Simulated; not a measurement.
A geometry optimisation was started from the structure below. BH2, start shape: linear.

```xyz
3

B      0.0000     0.0000     0.0000
H      0.0000     0.0000     1.1558
H      0.0000     0.0000    -1.1558
```
Charge 0, spin multiplicity 2.

Level of theory: frozen-core MP2/def2-TZVP, unrestricted.

After 3 energy evaluations the energy has fallen by 0.10 kcal/mol and the intended bonds are there, in a shape that is linear. The end point (D∞h): first-order saddle, 1069i cm⁻¹. The lowest imaginary mode moves mainly H2, H3. The symmetry of the start probably held the run here.
Followed downhill from there, the structure relaxes by a further 8.50 kcal/mol and now the bonds are those of the previous point, in a shape that is bent, 129° (now against before: sorted bond angles differing by up to 51°). The end point (C2v): minimum.

Final geometry:
```xyz
3

B      0.2208     0.0000     0.0000
H     -0.2918     0.0000     1.0695
H     -0.2918     0.0000    -1.0695
```

At the end point <S²> of the reference = 0.75. At the first point: This linear structure has bending modes that are not degenerate, as happens for one component of a Π or Δ state; one real determinant describes such a state only in part. At the first point: The multiplicity was held at 2; other spin states were not compared, and one may lie lower. Bonds are judged by distance (1.2 times the sum of covalent radii, 1.32 for bridging hydrogen, 1.5 where pieces are held stiffly; atoms across a flat four-ring of two O, N, S or halogen bridges, and doubly bridged s-block atoms, are not joined).

The first relaxation and Hessian took about 6 core-seconds (a rough figure).
